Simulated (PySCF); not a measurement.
Geometries of 3 isomers of C5H8N2, from PBE0-D3(BJ)/def2-SVP geometry optimisation, gas phase (PySCF 2.14.0). One conformer each, no zero-point energy, no frequencies.

Task: Which isomer lies lowest at this level?
A.
```xyz
15
angstrom
C     -2.174    0.226    0.188
C     -1.164   -0.566   -0.622
N      0.201   -0.217   -0.294
C      1.102   -0.955    0.399
C      2.241   -0.180    0.516
C      1.908    1.018   -0.149
N      0.672    0.981   -0.629
H     -3.199   -0.043   -0.105
H     -2.030    1.303    0.018
H     -2.057    0.029    1.264
H     -1.305   -0.388   -1.699
H     -1.273   -1.647   -0.450
H      0.869   -1.959    0.746
H      3.175   -0.447    1.004
H      2.523    1.905   -0.300
```
B.
```xyz
15
angstrom
C     -0.805    1.243    0.206
N     -0.323   -0.107    0.089
C     -1.298   -1.162   -0.024
C      0.980   -0.338   -0.181
C      1.958    0.598   -0.339
C      3.299    0.208   -0.570
N      4.403   -0.102   -0.765
H     -0.827    1.766   -0.769
H     -0.162    1.821    0.889
H     -1.822    1.236    0.620
H     -0.793   -2.137   -0.007
H     -2.006   -1.130    0.820
H     -1.880   -1.096   -0.962
H      1.248   -1.396   -0.266
H      1.751    1.669   -0.300
```
C.
```xyz
15
angstrom
C      2.627   -0.289   -0.308
C      1.201    0.040   -0.030
C      0.071   -0.658   -0.397
N     -0.994    0.059    0.097
C     -2.387   -0.267   -0.042
C     -0.465    1.142    0.729
N      0.842    1.161    0.672
H      2.718   -1.220   -0.884
H      3.111    0.520   -0.877
H      3.191   -0.405    0.631
H     -0.065   -1.584   -0.951
H     -2.687   -0.289   -1.101
H     -2.611   -1.247    0.407
H     -2.988    0.494    0.473
H     -1.099    1.885    1.215
```

Result: C. That is `c1c(C)ncn1C` (1,4-dimethylimidazole), 11.0 kcal/mol below the next.

| SMILES | atoms numbered as above | E (Eh) | relative (kcal/mol) | relative (kJ/mol) | dipole (D) |
| --- | --- | --- | --- | --- | --- |
| Cc1cn(C)cn1 | [CH3:1][c:2]1[cH:3][n:4]([CH3:5])[cH:6][n:7]1 | -304.28528 | 0.0 | 0.0 | 3.70 |
| CCn1cccn1 | [CH3:1][CH2:2][n:3]1[cH:4][cH:5][cH:6][n:7]1 | -304.26770 | 11.0 | 46.2 | 2.29 |
| CN(C)/C=C/C#N | [CH3:1][N:2]([CH3:3])/[CH:4]=[CH:5]/[C:6]#[N:7] | -304.23824 | 29.5 | 123.5 | 7.17 |

As drawn, the lowest has an aromatic ring, which the highest lacks; the highest has a C≡N group and a C=C bond outside aromatic rings, which the lowest lacks.

Cost: 3 timed runs behind this (PBE0-D3(BJ)/def2-SVP geometry optimisation; inputs of 15 atoms) took 31 s to 4.3 min of wall time each, on one thread of Arm Neoverse V2 (where recorded). Some hosts were shared with other jobs.
